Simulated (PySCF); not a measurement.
# Working out the ionisation energy of Po

Po [Xe] 4f14 5d10 6s2 6p4 (3P) → Po⁺ [Xe] 4f14 5d10 6s2 6p3 (4S). Computed with PySCF 2.14 in def2-TZVPPD with the def2 core potential (60 electrons), with a scalar-relativistic core potential. Frozen: nothing. Energies in hartree (1 hartree = 27.21139 eV):

```
            part   Po (lower)  Po⁺ (upper)
             UHF  -236.725824  -236.459121
CCSD correlation    -0.484545    -0.455992
             (T)    -0.009754    -0.008114
```

Question: What does Hartree-Fock give?

Answer: (-236.459121) − (-236.725824) = 0.266703 hartree = 7.257 eV.

Question: What do CCSD and CCSD(T) give?

Answer: The CCSD correlation energies differ by 0.028553 hartree = 0.777 eV and the triples by 0.001640 hartree = 0.045 eV, so CCSD gives 8.034 eV and CCSD(T) 8.079 eV.

Reference: 8.418 eV (measured; NIST Atomic Spectra Database, ionization energies), between the lowest levels; spin-orbit coupling is absent from the calculation.

What remains against the reference includes basis incompleteness and higher excitations.
